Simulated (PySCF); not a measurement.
Compound: C₆H₉N₃.
Numbering: `[CH3:1][n:2]1[n:3][cH:4][c:5]([CH:6]2[CH2:7][CH2:8]2)[n:9]1`

Definitions: NICS(0) = −σiso at the ring centroid; NICS(1) = −σiso and NICS(1)zz = −σzz at ±1 Å along the ring normal z. Level: GIAO PBE0/pcSseg-1 (PySCF, non-relativistic, gas phase) on the GFN2-xTB geometry, one conformer.

Rings: 1. N2–N3–C4–C5–N9; 2. C6–C7–C8.

```csv
set,NICS(0),"NICS(1), two faces","NICS(1)zz, two faces"
P,-12.7,-12.9 / -12.9,-31.3 / -31.2
Q,-42.7,-7.9 / -6.5,-23.7 / -22.7
```

Which set (ppm) belongs to which ring?

P = 1, Q = 2.
- 1 (5-membered ring with 3 N; formal bonds all aromatic): mean NICS(1)zz -31.2 ppm, shielded, aromatic by this magnetic criterion (flat ring, no four-coordinate atom).
- 2 (3-membered carbocycle; formal bonds all single): mean NICS(1)zz -23.2 ppm, shielded. C6, C7, C8 have four or more neighbours, and the NICS criterion for π rings isn't applied.

How do the rings differ in shape?

| ring | bond lengths (Å) | rms pucker (Å) | HOMA | nearest outside atom to a NICS(1) probe (Å) |
| --- | --- | --- | --- | --- |
| 1 | 1.310, 1.325, 1.404, 1.332, 1.313 | 0.00 | 0.98 | hydrogen 2.42 |
| 2 | 1.506, 1.491, 1.507 | 0.00 | – | hydrogen 1.44 |

HOMA = 1 − mean of α(R − Ropt)² over the ring bonds, with Krygowski's 1993 parameters (CC: Ropt 1.388 Å, α 257.7 Å⁻²; CN: Ropt 1.334 Å, α 93.52 Å⁻²; NN: Ropt 1.309 Å, α 130.33 Å⁻²). A dash marks a ring with a four-coordinate atom, a triple bond, no multiple bond or a kind of bond without parameters.

Shape of the structure used: `[CH3:1][n:2]1[n:3][cH:4][c:5]([CH:6]2[CH2:7][CH2:8]2)[n:9]1`: C4–C5–C6–C7 146°.

The PBE0/pcSseg-1 NMR shielding run behind this (18 atoms in its input) took 67 s of wall time on one thread of Arm Neoverse N1, with a peak memory of 0.91 GiB. The host was shared with other jobs.
